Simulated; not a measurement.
All-electron atom: Fr7+ in [Xe] 4f14 5d9 6s2 6p1 (not the ground configuration).

All-electron calculation, scalar-relativistic Kohn-Sham, r2SCAN, spin-polarised, spherical densities, finite nucleus; open shells are filled with parallel spins first (spin-orbit coupling, left out, can overturn this in heavy ions); meta-GGA in the generalised Kohn-Sham scheme; Fermi nuclear charge, rms radius 5.6951 fm. Program: a radial shooting solver on a logarithmic mesh with Libxc functionals.

Energy parts (eV):
total: -659560.02
kinetic: 758804.05
electron-nucleus: -1648952.12
Hartree: 242156.87
exchange-correlation: -11568.80

Orbitals (lengths in bohr, moments of r in powers of bohr; <r^-3> diverges for s and p1/2):
orbital  occ.  eigenvalue (eV)      <r^2>       <r^4>   <1/r>  <r^-3>
1s up       1        -101521.6  0.0003057   2.627e-07   111.3       -
1s down     1        -101521.5  0.0003057   2.627e-07   111.3       -
2s up       1        -18682.42   0.004599  0.00003692   26.23       -
2s down     1        -18682.16   0.004599  0.00003692   26.23       -
2p up       3        -15809.96   0.004006  0.00003198   22.50   37610
2p down     3        -15809.72   0.004006  0.00003198   22.51   37610
3s up       1        -4691.306    0.02944    0.001308   9.714       -
3s down     1        -4691.236    0.02944    0.001307   9.714       -
3p up       3        -3878.530    0.03100    0.001506   8.648    8947
3p down     3        -3878.433    0.03100    0.001505   8.648    8947
3d up       5        -3109.334    0.02576    0.001160   8.063    1039
3d down     5        -3109.142    0.02576    0.001160   8.063    1039
4s up       1        -1212.434     0.1381     0.02735   4.208       -
4s down     1        -1212.186     0.1382     0.02736   4.207       -
4p up       3        -945.2591     0.1593     0.03716   3.752    2276
4p down     3        -945.0465     0.1593     0.03715   3.751    2275
4d up       5        -653.9440     0.1760     0.04816   3.383   238.0
4d down     5        -653.6859     0.1760     0.04811   3.383   238.0
4f up       7        -338.2821     0.1858     0.06373   3.021   51.12
4f down     7        -337.9721     0.1855     0.06346   3.022   51.15
5s up       1        -315.4739     0.6262      0.5526   1.840       -
5s down     1        -314.2298     0.6255      0.5513   1.843       -
5p up       3        -235.9604     0.7928      0.9020   1.599   490.3
5p down     3        -234.5932     0.7917      0.8990   1.601   491.5
5d up       5        -146.3068      1.137       1.951   1.311   40.85
5d down     4        -144.8226      1.132       1.928   1.313   41.00
6s up       1        -106.9360      2.782       10.64  0.8306       -
6s down     1        -104.7644      2.755       10.46  0.8369       -
6p up       1         -84.5324      3.656       18.37  0.7155   108.2
6p down     0         -82.1210      3.629       18.11  0.7195   110.0

The highest occupied level is 6p up at -84.532 eV. The spin density at the nucleus is -27.67 e/bohr^3 (1s -1.91, 2s -3.25, 3s 2.22, 4s 7.88, 5s -13.26, 6s -19.34). Spin moment in Bohr magnetons: 2. The electron density at the nucleus is 4.458e+06 e/bohr^3 (large components only). The density falls to 0.001 e/bohr^3 at r = 3.05 bohr. Summed over all electrons, <r^2> = 31.54 bohr^2, which gives a Langevin (diamagnetic) susceptibility term of -25 x 10^-6 cm^3/mol.

Run time: the run behind this took 0.29 s on one thread (processor not recorded).
